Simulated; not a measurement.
Geometry optimisation, DFT PBE-D3(BJ), scalar-relativistic, plane waves, PAW.

Input file:

```yaml
crystal:
  lattice:
    - [10.04, 0.0, 0.0]
    - [-5.02, 8.694895, 0.0]
    - [0.0, 0.0, 13.0]
  atoms:
    - { symbol: B, position: [0.0, 0.0, 0.07692308] }
    - { symbol: "N", position: [0.16666667, 0.08333333, 0.07692308] }
    - { symbol: B, position: [0.0, 0.25, 0.07692308] }
    - { symbol: "N", position: [0.16666667, 0.33333334, 0.07692308] }
    - { symbol: B, position: [0.0, 0.5, 0.07692308] }
    - { symbol: "N", position: [0.16666667, 0.58333334, 0.07692308] }
    - { symbol: B, position: [0.0, 0.75, 0.07692308] }
    - { symbol: "N", position: [0.16666667, 0.83333334, 0.07692308] }
    - { symbol: B, position: [0.25, 0.0, 0.07692308] }
    - { symbol: "N", position: [0.41666667, 0.08333333, 0.07692308] }
    - { symbol: B, position: [0.25, 0.25, 0.07692308] }
    - { symbol: "N", position: [0.41666667, 0.33333334, 0.07692308] }
    - { symbol: B, position: [0.25, 0.5, 0.07692308] }
    - { symbol: "N", position: [0.41666667, 0.58333334, 0.07692308] }
    - { symbol: B, position: [0.25, 0.75, 0.07692308] }
    - { symbol: "N", position: [0.41666667, 0.83333334, 0.07692308] }
    - { symbol: B, position: [0.5, 0.0, 0.07692308] }
    - { symbol: "N", position: [0.66666667, 0.08333333, 0.07692308] }
    - { symbol: B, position: [0.5, 0.25, 0.07692308] }
    - { symbol: "N", position: [0.66666667, 0.33333334, 0.07692308] }
    - { symbol: B, position: [0.5, 0.5, 0.07692308] }
    - { symbol: "N", position: [0.66666667, 0.58333334, 0.07692308] }
    - { symbol: B, position: [0.5, 0.75, 0.07692308] }
    - { symbol: "N", position: [0.66666667, 0.83333334, 0.07692308] }
    - { symbol: B, position: [0.75, 0.0, 0.07692308] }
    - { symbol: "N", position: [0.91666667, 0.08333333, 0.07692308] }
    - { symbol: B, position: [0.75, 0.25, 0.07692308] }
    - { symbol: "N", position: [0.91666667, 0.33333334, 0.07692308] }
    - { symbol: B, position: [0.75, 0.5, 0.07692308] }
    - { symbol: "N", position: [0.91666667, 0.58333334, 0.07692308] }
    - { symbol: B, position: [0.75, 0.75, 0.07692308] }
    - { symbol: "N", position: [0.91666667, 0.83333334, 0.07692308] }
    - { symbol: C, position: [0.19444445, 0.72222223, 0.19615385] }
    - { symbol: O, position: [-0.11111111, 0.52777778, 0.17769231] }
basis:
  ecutwfc: 420.0
kpoints:
  mp_grid: { grid: [1, 1, 1] }
hamiltonian:
  xc: pbe
  dispersion: d3bj
scf:
  occupations: { method: fermi_dirac, width: 0.05 }
  lower_state_search: "off"
relax:
  f_tol: 0.03
  max_steps: 60
  adjacent_minimum: "off"
output:
  write_density: true
  write_potential: true
  elf: true
  volumetric_format: npy
```

Command:

```bash
$ dft run input.yaml --threads 2 --pin off --max-ram 5120MiB --backend cpu --events-out ev --progress --plain --runs-dir out
```

Question: Where does it end, and by what steps?

Answer: The forces met the threshold. The force dipped under the threshold on the way, but the program's further checks kept it going. Limits of this set-up: coarse k mesh, slab without dipole correction. After 23 steps the energy has fallen by 2.791 eV; C33 moved furthest, 1.14 Å. Joined: B5–C33, N6–C33.

| step | energy less start (eV) | largest force component (eV/Å) | accepted |
| --- | --- | --- | --- |
| 0 | 0.0000 | 3.974 | yes |
| 1 | -1.1540 | 1.980 | yes |
| 2 | -1.4574 | 0.657 | yes |
| 3 | -1.5128 | 0.351 | yes |
| 4 | -1.5586 | 0.513 | yes |
| 5 | -1.7056 | 1.047 | yes |
| 6 | -1.8207 | 1.108 | yes |
| 7 | -2.0487 | 0.615 | yes |
| 8 | -2.1714 | 0.295 | yes |
| 9 | -2.2052 | 0.483 | yes |
| 10 | -2.2269 | 0.199 | yes |
| 11 | -2.2289 | 0.273 | yes |
| 12 | -2.2407 | 0.174 | yes |
| 13 | -2.2517 | 0.153 | yes |
| 14 | -2.3036 | 0.426 | yes |
| 15 | -2.4317 | 0.895 | yes |
| 16 | -2.6337 | 0.893 | yes |
| 17 | -2.7420 | 0.656 | yes |
| 18 | -2.7325 | 1.198 | no |
| 19 | -2.7845 | 0.214 | yes |
| 20 | -2.7839 | 0.270 | no |
| 21 | -2.7884 | 0.160 | yes |
| 22 | -2.7909 | 0.029 | yes |
| 23 | -2.7909 | 0.029 | yes |

```xyz
34
Lattice="10.0400 0.0000 0.0000 -5.0200 8.6949 0.0000 0.0000 0.0000 13.0000" Properties=species:S:1:pos:R:3
B 0.010 0.023 0.950
N 1.262 0.752 0.932
B -1.262 2.181 1.004
N -0.002 2.924 0.889
B -2.429 4.329 1.340
N -1.280 5.094 0.595
B -3.747 6.604 1.134
N -2.499 7.290 1.028
B 2.524 0.042 0.960
N 3.774 0.749 0.958
B 1.265 2.195 0.914
N 2.508 2.922 0.949
B 0.044 4.347 0.754
N 1.255 5.101 0.800
B -1.206 6.564 1.100
N 0.040 7.291 0.926
B 5.041 0.031 0.946
N 6.291 0.750 0.960
B 3.779 2.197 1.017
N 5.014 2.899 1.169
B 2.520 4.374 0.925
N 3.742 5.095 1.053
B 1.272 6.564 0.858
N 2.530 7.269 0.883
B 7.540 0.022 0.931
N 8.800 0.740 0.946
B 6.274 2.192 1.120
N 7.542 2.881 1.193
B 4.956 4.346 1.471
N 6.326 5.131 1.374
B 3.769 6.529 0.988
N 5.032 7.266 1.017
C -1.396 5.266 2.105
O -4.406 4.839 2.673
```

The run took 120 s on 2 threads of Intel(R) Xeon(R) Platinum 8488C (Sapphire Rapids) (shared host), peak memory 0.94 GiB.
